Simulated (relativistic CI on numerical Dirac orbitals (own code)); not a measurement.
Level scheme of Hs XXXVIII

Method of calculation: Dirac-Coulomb-Breit CI, KLI orbitals optimised for each configuration, a model potential for QED, unscaled Slater integrals (own radial code, finite nucleus).

Configuration list (outside the closed core [Kr] 4d10 4f14): 5s²5p⁶5d³, 5s²5p⁶5d²5f, 5s²5p⁵5d⁴, 5s²5p⁶5d²5g, 5s²5p⁶5d²6s, 5s5p⁶5d⁴, 5s²5p⁶5d5f6s, 5s²5p⁶5d²6p, 5s5p⁶5d³5f, 5s²5p⁶5d5f5g, 5s²5p⁶5d5f², 5s²5p⁶5f³, 5s²5p⁶5f²5g, 5s²5p⁶5f²6s, 5s²5p⁶5f²6p, 5s²5p⁶5d5g², 5s²5p⁶5f5g², 5s²5p⁶5g³, 5s²5p⁶5g²6s, 5s²5p⁶5g²6p, 5s²5p⁶5d6s², 5s²5p⁶5f6s², 5s²5p⁶5g6s², 5s²5p⁶6s²6p, 5p⁶5d⁵, 5p⁵5d⁶, 5s²5p⁶5d5f6p, 5s²5p⁶5f5g6p, 5s²5p⁶5f6s6p, 5s²5p⁶5f6p². Double excitations out of closed p, d and f shells are left out; levels of such configurations are missing from the list, as are those of other unlisted configurations, and high levels can miss mixing partners. These lack a partner that the ground configuration has and come out too high: 5s5p⁶5d³5f.

The lowest level is 5s²5p⁶5d³ ²D3/2, with 41 % of that term; Hund's rules for 5s²5p⁶5d³ give ⁴F with J = 3/2, of which the calculation keeps J, while another term leads.

| No. | Configuration | Term | J | E (eV) | % | Landé g | Lifetime (s) |
| --- | --- | --- | --- | --- | --- | --- | --- |
| 1 | 5s²5p⁶5d³ | ²D | 3/2 | 0.000 | 41 | 0.749 |  |
| 2 | 5s²5p⁶5d³ | ⁴F | 5/2 | 29.403 | 80 | 1.063 | 3.39e-06 |
| 3 | 5s²5p⁶5d³ | ⁴P | 3/2 | 31.017 | 38 | 1.164 | 4.36e-06 |
| 4 | 5s²5p⁶5d³ | ⁴P | 1/2 | 32.728 | 56 | 1.792 | 1.15e-05 |
| 5 | 5s²5p⁶5d³ | ²G | 7/2 | 32.930 | 50 | 1.038 | 9.41e-04 |
| 6 | 5s²5p⁶5d³ | ²H | 9/2 | 33.019 | 48 | 1.033 | 4.07e+02 |
| 7 | 5s²5p⁶5d³ | ²D | 5/2 | 40.121 | 49 | 1.220 | 4.26e-05 |
| 8 | 5s²5p⁶5d³ | ⁴F | 7/2 | 61.571 | 70 | 1.137 | 1.96e-06 |
| 9 | 5s²5p⁶5d³ | ⁴F | 9/2 | 63.392 | 49 | 1.135 | 3.34e-06 |
| 10 | 5s²5p⁶5d³ | ⁴P | 3/2 | 64.273 | 40 | 1.104 | 1.77e-06 |
| 11 | 5s²5p⁶5d³ | ²P | 1/2 | 65.219 | 56 | 1.537 | 2.62e-06 |
| 12 | 5s²5p⁶5d³ | ⁴P | 5/2 | 65.492 | 46 | 1.327 | 3.10e-06 |
| 13 | 5s²5p⁶5d³ | ²H | 11/2 | 66.574 | 100 | 1.087 | 8.53e-06 |
| 14 | 5s²5p⁶5d³ | ²D | 5/2 | 68.638 | 43 | 1.083 | 5.34e-06 |
| 15 | 5s²5p⁶5d³ | ²F | 7/2 | 68.798 | 75 | 1.083 | 6.71e-06 |
| 16 | 5s²5p⁶5d³ | ²D | 3/2 | 74.695 | 83 | 0.865 | 3.82e-06 |
| 17 | 5s²5p⁶5d³ | ²G | 9/2 | 95.387 | 48 | 1.175 | 1.72e-06 |
| 18 | 5s²5p⁶5d³ | ²P | 3/2 | 99.029 | 44 | 1.164 | 1.65e-06 |
| 19 | 5s²5p⁶5d³ | ²D | 5/2 | 102.125 | 58 | 1.176 | 1.45e-06 |
| 20 | 5p⁵5d⁴(3P) | ⁴P° | 3/2 | 152.470 | 20 | 1.426 | 7.48e-11 |
| 21 | 5p⁵5d⁴(3P) | ⁴D° | 5/2 | 178.839 | 27 | 1.486 | 7.50e-11 |
| 22 | 5p⁵5d⁴(5D) | ⁴P° | 1/2 | 182.023 | 27 | 1.731 | 4.15e-11 |
| 23 | 5p⁵5d⁴(3P) | ⁴D° | 7/2 | 182.330 | 24 | 1.262 | 7.76e-11 |
| 24 | 5p⁵5d⁴(3F) | ⁴F° | 9/2 | 182.606 | 28 | 1.204 | 9.21e-11 |
| 25 | 5p⁵5d⁴(3P) | ²D° | 3/2 | 182.643 | 26 | 1.292 | 8.28e-11 |
| 26 | 5p⁵5d⁴(3F) | ⁴G° | 11/2 | 184.821 | 31 | 1.152 | 1.74e-10 |
| 27 | 5p⁵5d⁴(1G) | ²G° | 7/2 | 185.224 | 23 | 1.084 | 6.11e-11 |
| 28 | 5p⁵5d⁴(3G) | ⁴F° | 5/2 | 187.013 | 23 | 1.049 | 6.92e-11 |
| 29 | 5p⁵5d⁴(3F) | ⁴D° | 3/2 | 188.214 | 22 | 1.407 | 5.95e-11 |
| 30 | 5p⁵5d⁴(3F) | ⁴D° | 5/2 | 189.500 | 24 | 1.247 | 5.67e-11 |
| 31 | 5p⁵5d⁴(3F) | ²G° | 9/2 | 190.976 | 31 | 1.126 | 1.84e-10 |
| 32 | 5p⁵5d⁴(3F) | ⁴F° | 7/2 | 191.843 | 25 | 1.143 | 1.21e-10 |
| 33 | 5p⁵5d⁴(1G) | ²F° | 5/2 | 194.753 | 31 | 0.837 | 2.74e-12 |
| 34 | 5p⁵5d⁴(1F) | ²D° | 3/2 | 198.608 | 32 | 0.825 | 1.75e-12 |
| 35 | 5p⁵5d⁴(5D) | ⁴D° | 1/2 | 198.757 | 33 | 0.729 | 1.14e-12 |
| 36 | 5p⁵5d⁴(5D) | ⁶D° | 7/2 | 209.205 | 31 | 1.365 | 5.88e-11 |
| 37 | 5p⁵5d⁴(5D) | ⁶D° | 9/2 | 209.757 | 30 | 1.262 | 1.34e-10 |
| 38 | 5p⁵5d⁴(5D) | ⁶D° | 3/2 | 211.208 | 22 | 1.466 | 3.75e-11 |
| 39 | 5p⁵5d⁴(5D) | ⁴P° | 1/2 | 211.598 | 32 | 1.531 | 9.80e-11 |
| 40 | 5p⁵5d⁴(3F) | ⁴G° | 11/2 | 212.306 | 32 | 1.199 | 1.65e-10 |
| 41 | 5p⁵5d⁴(5D) | ⁴F° | 5/2 | 213.067 | 24 | 1.331 | 8.96e-11 |
| 42 | 5p⁵5d⁴(3D) | ⁴D° | 7/2 | 213.495 | 29 | 1.143 | 4.30e-11 |
| 43 | 5p⁵5d⁴(3F) | ⁴D° | 5/2 | 214.374 | 37 | 1.284 | 2.53e-11 |
| 44 | 5p⁵5d⁴(3G) | ⁴H° | 13/2 | 214.439 | 45 | 1.154 | 1.11e-10 |
| 45 | 5s²5p⁵5d⁴ | ⁴G° | 11/2 | 215.251 | 30 | 1.164 | 1.89e-10 |

Energies count from the lowest computed level; ° marks odd parity; lifetimes are radiative, by E1, M1, E2, M2, E3 decay to levels of this space only. Percentages are summed over parent terms; the parents shown are those of the largest component, closed shells are left out there.

The mean weight of the leading LS term, summed over parents, in these 45 levels is 40 %, and that of the leading jj configuration (from the same eigenvectors) 96 %, so jj coupling describes them better and the LS labels are nominal.

At this charge energies of transitions that change n are usually good to better than 1 %, and those within a shell (Δn = 0) to a few per cent. Terms inside the open d or f shell come out 10 to 20 % too wide with unscaled integrals.

LS names give the leading component of a level, which can be under half, so a name can repeat, a term be missing and a line seem to break the LS rules.

The run behind this took 3.7 s of wall time on one thread of Intel Xeon Platinum 8375C (Ice Lake). The host was shared with other jobs.
